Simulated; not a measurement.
Results at the PBE0-D4/def2-TZVP geometry: LUMO energy (PBE0/def2-TZVPP) 0.44 eV; HOMO–LUMO gap (ωB97M-V/def2-TZVPP) 11.43 eV; HOMO energy (B3LYP/def2-TZVPP) -6.70 eV.

Each molecule was computed in one conformer, which needn't be the lowest.

(1) Which molecule gave them?
A. `CN[SiH2]CCl`
B. `C[SiH](O)[GaH2]`
C. `[GeH3][Al]1[CH2][SiH2]1`
D. `C[SiH](Cl)CN`

Results:

(1) A. The others give `C[SiH](O)[GaH2]`: -1.98, 8.94, -6.98; `C[SiH](Cl)CN`: 0.74, 11.75, -6.74; `[GeH3][Al]1[CH2][SiH2]1`: -2.10, 7.47, -5.79.

B3LYP here is the variant with VWN-RPA as its local correlation; programs differ in this.

Wall time of a run on species here: PBE0-D4/def2-TZVP vibrational analysis, 4.6 min. It ran on 2 threads of Arm Neoverse V1. Shared host; development build.
